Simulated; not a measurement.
Results at the PBE0-D4/def2-TZVP geometry: HOMO–LUMO gap (PBE/def2-TZVPP) 2.37 eV; LUMO energy (PBE/def2-TZVPP) -4.19 eV; LUMO energy (PBE0/def2-TZVPP) -3.54 eV.

(1) Which molecule gave them?
A. `[NH]=[W](=[NH])([Cl])[Cl]`
B. `[CH3][W](=[O])(=[O])[F]`
C. `[O]=[W]([F])([F])([Cl])[Cl]`
D. `[S]=[W](=[S])([Cl])[Cl]`

Results:

(1) D. The others give `[CH3][W](=[O])(=[O])[F]`: 4.39, -3.25, -2.45; `[NH]=[W](=[NH])([Cl])[Cl]`: 3.80, -3.09, -2.36; `[O]=[W]([F])([F])([Cl])[Cl]`: 3.06, -5.13, -4.52.

Wall times of runs on species here: PBE0-D4/def2-TZVP vibrational analysis (4 runs), 67 s to 2 min each. They ran on 4 threads of various Arm Neoverse and Intel Xeon processors. Shared hosts; development build.
